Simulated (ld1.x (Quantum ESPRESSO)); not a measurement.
## Building the PAW potential for lead (PBE, scalar-relativistic).

ld1.x (Quantum ESPRESSO) 7.5 was run on this input:

```
&input
   title='Pb', zed=82., rel=1, dft='PBE', iswitch=3,
   config='[Xe] 4f14 5d10 6s2 6p2',
   nld=2, rlderiv=2.90, eminld=-3.0, emaxld=5.0, deld=0.02
 /
 &inputp
   pseudotype=3, lpaw=.true., tm=.true., lloc=-2, rcloc=2.05,
   nlcc=.true., rcore=2.05,
   which_augfun='PSQ', rmatch_augfun_nc=.true.,
   file_pseudopw='Pb.UPF', file_wfcaegen='ae.wfc', file_wfcncgen='nc.wfc', file_beta='beta', file_chi='chi', file_wfcusgen='us.wfc'
 /
4
6S  1  0   2.00   0.00  1.70  2.20  0.0
6S  1  0   0.00   1.25  1.70  2.20  0.0
6P  2  1   2.00   0.00  2.05  2.65  0.0
6P  2  1   0.00   1.00  2.05  2.65  0.0
 &test
   configts(1)='6s2 6p2'
 /
```

Command:

```bash
ld1.x < Pb.in > Pb.out
```

Output (shortened: banner, matrices, multipoles, cross overlaps and the repeated all-electron block are left out):

```
Program LD1 v.7.5
     --------------------------- All-electron run ----------------------------

     Pb
     scalar relativistic calculation

     atomic number is 82.00
     dft =PBE   lsd =0 sic =0 latt =0  beta=0.20 tr2=1.0E-14
     Exchange-correlation= PBE
                           (   1   4   3   4   0   0   0)
     mesh =1281 r(mesh) =  98.81810 a.u. xmin = -7.00 dx = 0.01250
     1 Ry =  13.60569312 eV, c = 137.03599908

     n l     nl                  e(Ry)          e(Ha)          e(eV)
     1 0     1S 1( 2.00)     -6478.0679     -3239.0339    -88138.6038
     2 0     2S 1( 2.00)     -1158.6573      -579.3286    -15764.3356
     2 1     2P 1( 6.00)      -993.6451      -496.8225    -13519.2297
     3 0     3S 1( 2.00)      -278.1385      -139.0693     -3784.2672
     3 1     3P 1( 6.00)      -230.8358      -115.4179     -3140.6813
     4 0     4S 1( 2.00)       -62.9731       -31.4865      -856.7923
     4 1     4P 1( 6.00)       -47.4752       -23.7376      -645.9325
     3 2     3D 1(10.00)      -182.6494       -91.3247     -2485.0723
     5 0     5S 1( 2.00)       -10.5956        -5.2978      -144.1611
     5 1     5P 1( 6.00)        -6.3087        -3.1544       -85.8346
     4 2     4D 1(10.00)       -29.5533       -14.7766      -402.0927
     4 3     4F 1(14.00)        -9.7674        -4.8837      -132.8923
     5 2     5D 1(10.00)        -1.5565        -0.7782       -21.1771
     6 0     6S 1( 2.00)        -0.8849        -0.4425       -12.0398
     6 1     6P 1( 2.00)        -0.2571        -0.1285        -3.4974

     final scf error:  3.7E-15 reached in  31 iterations

     Etot =  -41763.824751 Ry,  -20881.912375 Ha, -568225.783204 eV

     Ekin =   47222.243069 Ry,   23611.121535 Ha,  642491.347777 eV
     Encl = -104292.783425 Ry,  -52146.391713 Ha,-1418975.606225 eV
     Eh   =   16079.498780 Ry,    8039.749390 Ha,  218772.725967 eV
     Exc  =    -772.783175 Ry,    -386.391587 Ha,  -10514.250723 eV

     normalization and overlap integrals

     s(1S/1S) =  1.000000  <r> =   0.0160  <r2> =    0.0004  r(max) =   0.0099
     s(2S/2S) =  1.000000  <r> =   0.0676  <r2> =    0.0054  r(max) =   0.0575
     s(2P/2P) =  1.000000  <r> =   0.0614  <r2> =    0.0046  r(max) =   0.0476
     s(3S/3S) =  1.000000  <r> =   0.1745  <r2> =    0.0348  r(max) =   0.1601
     s(3P/3P) =  1.000000  <r> =   0.1765  <r2> =    0.0361  r(max) =   0.1622
     s(4S/4S) =  1.000000  <r> =   0.3842  <r2> =    0.1665  r(max) =   0.3609
     s(4P/4P) =  1.000000  <r> =   0.4100  <r2> =    0.1909  r(max) =   0.3842
     s(3D/3D) =  1.000000  <r> =   0.1599  <r2> =    0.0299  r(max) =   0.1311
     s(5S/5S) =  1.000000  <r> =   0.8534  <r2> =    0.8160  r(max) =   0.7932
     s(5P/5P) =  1.000000  <r> =   0.9771  <r2> =    1.0769  r(max) =   0.8766
     s(4D/4D) =  1.000000  <r> =   0.4310  <r2> =    0.2143  r(max) =   0.3890
     s(4F/4F) =  1.000000  <r> =   0.4539  <r2> =    0.2467  r(max) =   0.3520
     s(5D/5D) =  1.000000  <r> =   1.3050  <r2> =    1.9863  r(max) =   1.0707
     s(6S/6S) =  1.000000  <r> =   2.3105  <r2> =    6.0709  r(max) =   1.9509
     s(6P/6P) =  1.000000  <r> =   3.3779  <r2> =   13.3649  r(max) =   2.6665

     ------------------------ End of All-electron run ------------------------

     --------------------- Generating PAW atomic setup --------------------

      Generating local potential from pseudized AE potential:
      Matching radius rcloc =   2.0500
      Enforcing V''(0)=0 (lloc=-2)

      Local pseudo, rcloc= 2.051 Estimated cut-off energy=     7.74 Ry

      Computing core charge for nlcc:

       r > 2.05 : true rho core
       r < 2.05 : rho core = a sin(br)/r    a=   2.50  b=   1.32

      Integrated core pseudo-charge :   5.03
      Wfc-us  6S rcutus= 2.211  Estimated cut-off energy=     9.54 Ry
      Wfc-us  6S rcutus= 2.211  Estimated cut-off energy=    14.24 Ry
      Wfc-us  6P rcutus= 2.633  Estimated cut-off energy=    10.78 Ry
      Wfc-us  6P rcutus= 2.633  Estimated cut-off energy=    13.49 Ry

     Required augmentation: PSQ   radius:    2.650000

     Q pseudized with Bessel functions
     Expected ecutrho=      70.3230 due to l1=  0   l2=  1

     Estimated PAW energy = -776.746956 Ryd

     ------------------- End of pseudopotential generation -------------------

     Computing logarithmic derivative in   2.89229
     Computing logarithmic derivative in   2.89229
     Computing the partial wave expansion
     R is outside the sphere for l=    0 j= 0.00
     R is outside the sphere for l=    0 j= 0.00
     R is outside the sphere for l=    1 j= 0.00
     R is outside the sphere for l=    1 j= 0.00

     ---------------------- Testing the pseudopotential ----------------------

     Pb
     scalar relativistic calculation

     atomic number is 82.00   valence charge is  4.00
     dft = SLA  PW   PBX  PBC   lsd =0 sic =0 latt =0  beta=0.20 tr2=1.0E-14
     mesh =1281 r(mesh) =  98.81810 xmin = -7.00 dx = 0.01250

     n l     nl             e AE (Ry)        e PS (Ry)    De AE-PS (Ry)
     1 0     6S   1( 2.00)       -0.88491       -0.88491        0.00000
     2 1     6P   1( 2.00)       -0.25706       -0.25706        0.00000

     eps = 4.8E-16  iter =  3

     Etot =  -41763.824751 Ry,  -20881.912375 Ha, -568225.783204 eV
     Etotps =  -776.746962 Ry,    -388.373481 Ha,  -10568.180796 eV

     Ekin =      22.574093 Ry,      11.287046 Ha,     307.136179 eV
     Encl =     -31.670372 Ry,     -15.835186 Ha,    -430.897364 eV
     Ehrt =       5.132491 Ry,       2.566245 Ha,      69.831092 eV
     Ecxc =    -772.783173 Ry,    -386.391586 Ha,  -10514.250702 eV
     (Ecc =      -4.063829 Ry,      -2.031915 Ha,     -55.291216 eV)

     ---------------------- End of pseudopotential test ----------------------
```

Generation and configuration tests took about 1.1 s on one core of a shared server CPU.

Transferability test of the new file with ld1.x, input:

```
&input
   title='Pb', zed=82., rel=1, dft='PBE', iswitch=2,
   config='[Xe] 4f14 5d10 6s2 6p2'
 /
 &test
   file_pseudo='Pb.UPF', nconf=8,
   configts(1)='6s2 6p2',
   configts(2)='6s2 6p1',
   configts(3)='6s2 6p0',
   configts(4)='6s1 6p0',
   configts(5)='6s2 6p1.5',
   configts(6)='6s2 6p2.3',
   configts(7)='6s1 6p3',
   configts(8)='6s0 6p4'
 /
```

```bash
ld1.x < Pb.test.in > Pb.test.out
```

Pseudopotential blocks of its output, shortened (energy terms left out):

```
     ---------------------- Testing the pseudopotential ----------------------

     n l     nl             e AE (Ry)        e PS (Ry)    De AE-PS (Ry)
     1 0     6S   1( 2.00)       -0.88491       -0.88491        0.00000
     2 1     6P   1( 2.00)       -0.25706       -0.25706        0.00000

     eps = 4.8E-16  iter =  3

     Etot =  -41763.824751 Ry,  -20881.912375 Ha, -568225.783202 eV
     Etotps =  -776.746962 Ry,    -388.373481 Ha,  -10568.180796 eV

     ---------------------- End of pseudopotential test ----------------------

          ---------------------- Testing the pseudopotential ----------------------

     n l     nl             e AE (Ry)        e PS (Ry)    De AE-PS (Ry)
     1 0     6S   1( 2.00)       -1.41319       -1.41957        0.00639  !
     2 1     6P   1( 1.00)       -0.72442       -0.72778        0.00337

     eps = 1.9E-15  iter =  8

     Etot =  -41763.341467 Ry,  -20881.670733 Ha, -568219.207784 eV
     Etotps =  -776.262222 Ry,    -388.131111 Ha,  -10561.585572 eV
     dEtot_ae =       0.483284 Ry
     dEtot_ps =       0.484740 Ry,   Delta E=      -0.001456 Ry

     ---------------------- End of pseudopotential test ----------------------
```

The test run then stopped with an error in new_paw_hamiltonian: “negative rho”.
